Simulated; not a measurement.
Two structures of CH$_{6}$F$_{2}$Si, closed shell, reached by relaxing down either side of one saddle point (PBE0-D4/def2-TZVP). Energies are electronic, without zero-point energy. Computed with an electronic-structure code (basis: def2-TZVPP and def2-QZVPP); correlated methods freeze the cores. Extrapolation: Hartree–Fock as exp(−7.88 √X), correlation as X^−2.97. First:

| atom | x (Å) | y (Å) | z (Å) |
| --- | --- | --- | --- |
| Si1 | -0.0536 | -1.7263 | -0.9438 |
| H2 | 1.0345 | -1.3610 | -0.0189 |
| F3 | 0.5814 | -2.0682 | -2.3564 |
| F4 | -0.7600 | -3.0365 | -0.3963 |
| H5 | -1.0809 | -0.6861 | -1.1332 |
| H6 | 0.8598 | 1.1535 | 1.3645 |
| C7 | 0.0559 | 1.7741 | 0.9693 |
| H8 | 0.0669 | 2.7414 | 1.4706 |
| H9 | -0.9033 | 1.2876 | 1.1454 |
| H10 | 0.1992 | 1.9214 | -0.1011 |

Second:

```
10
angstrom
Si -0.7033 -0.3802 -0.9576
H 1.7221 -1.3194 1.6481
F -0.1608 -0.1645 -2.4369
F 0.0182 -1.6813 -0.3908
H -2.1473 -0.6776 -1.0495
H 2.1053 -0.9833 2.1939
C -0.2749 1.0737 0.0845
H 0.8058 1.2329 0.1007
H -0.6143 0.9225 1.1120
H -0.7509 1.9772 -0.3042
```

Question: Which bonds change from the first to the second?

Answer: SiH₂F₂ ([F][SiH2][F]) + CH₄ → CH₄F₂Si ([CH3][SiH]([F])[F]) + H₂; bonds formed: Si1–C7, H2–H6; bonds broken: Si1–H2, H6–C7.

Question: Give the saddle point's structure and its height above each. (Judge from chemistry; the value comes from the calculation.)

Answer: Computed: 309.6 kJ/mol above the first and 298.5 kJ/mol above the second (CCSD(T) at an estimated basis limit (MP2 extrapolated from triple and quadruple zeta, plus CCSD(T) − MP2 in triple zeta)).
Si1  (-0.113, -0.823, -0.504)
H2  (1.260, -1.000, 0.414)
F3  (0.818, -1.016, -1.785)
F4  (-0.703, -2.077, 0.289)
H5  (-1.347, -0.363, -1.173)
H6  (0.773, -0.015, 0.560)
C7  (-0.097, 1.066, 0.474)
H8  (0.600, 1.496, 1.205)
H9  (-1.088, 1.025, 0.929)
H10  (-0.103, 1.707, -0.409)
(Å)

The T1 diagnostic stays at or below 0.013.

Labels in which every atom is bracketed show which atoms are joined, not bond orders.

For scale, one of the runs: CCSD(T)/def2-TZVPP, 219 basis functions (an equivalent command: `dft run in.yaml --threads 4`). Hardware: 4 CPU threads, shared host. Wall time 60 s; peak host memory 3.4 GiB.
